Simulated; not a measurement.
Reactions of CH9NOSi2, SMILES `CO[SiH](N)[SiH3]`.

Calculated with an electronic-structure code (gas phase, PBE0-D4/def2-TZVP geometries, no zero-point term in ΔE). CBS: MP2 limit from def2 TZ/QZ plus the TZ coupled-cluster correction, frozen cores. This one scheme is used for every species. DFT in def2-TZVPP. For Br, Ge, Se outer-core shells are correlated without core-valence functions, which leaves a few kJ/mol of doubt a bond. Scalar relativity is left out up to krypton. One conformer a species, not always the lowest.

```csv
reaction,CCSD(T)/CBS(def2) (kcal/mol)
`CO[SiH](N)[SiH3]` + `CCB(O)O` → `CC[SiH](N)[SiH3]` + `COB(O)O`,?
`CO[SiH](N)[SiH3]` + `[OH][Zn][SeH]` → `N[SiH]([SiH3])[SeH]` + `C[O][Zn][OH]`,?
`CO[SiH](N)[SiH3]` + `[SiH3][SiH2]O[SiH2]S` → `CO[SiH]([SiH3])S` + `N[SiH2]O[SiH2][SiH3]`,-3.0
`CO[SiH](N)[SiH3]` + `NN` → `NN[SiH3]` + `CO[SiH2]N`,-11.1
`CO[SiH](N)[SiH3]` + CH₄ → `CO[SiH](C)N` + SiH₄,-1.8
`CO[SiH](N)[SiH3]` + HBr → `CO[SiH](N)Br` + SiH₄,-28.6
`CO[SiH](N)[SiH3]` + `C[SiH2][GeH3]` → `N[SiH2][SiH3]` + `CO[SiH](C)[GeH3]`,4.0
`CO[SiH](N)[SiH3]` + `BN(C)[SiH2]C` → `CO[SiH](C)[SiH3]` + `BN(C)[SiH2]N`,?
`CO[SiH](N)[SiH3]` + `N[Si@H](F)S[Si@@H](N)O` → `CO[Si@@H](N)[Si@H](N)F` + `N[SiH](O)S[SiH3]`,6.4
`CO[SiH](N)[SiH3]` + `FCC(F)Br` → `FCC([SiH3])Br` + `CO[SiH](N)F`,-60.9
```

Q: Fill in the missing values. (Best estimate.)

A: The calculation gave: `CO[SiH](N)[SiH3]` + `CCB(O)O` → `CC[SiH](N)[SiH3]` + `COB(O)O`: -2.9 kcal/mol; `CO[SiH](N)[SiH3]` + `[OH][Zn][SeH]` → `N[SiH]([SiH3])[SeH]` + `C[O][Zn][OH]`: +29.9 kcal/mol; `CO[SiH](N)[SiH3]` + `BN(C)[SiH2]C` → `CO[SiH](C)[SiH3]` + `BN(C)[SiH2]N`: +1.5 kcal/mol.

Largest T1 diagnostic: 0.017, for `C[O][Zn][OH]`.

Wall times of runs on species here (2 to 16 atoms): PBE0-D4/def2-TZVPP single point (30 runs), 0.25 to 14 s each on 2 to 8 threads, plus one NVIDIA H100 GPU for 7 of the runs; PBE0-D4/def2-TZVP vibrational analysis (18 runs), 1.7 s to 10 min each on 2 to 8 threads, plus one NVIDIA H100 GPU for 2 of the runs. They ran on various AMD EPYC, Arm Neoverse and Intel Xeon processors (where recorded). Some hosts and some GPUs were shared, so the times are rough. The program was a development build.
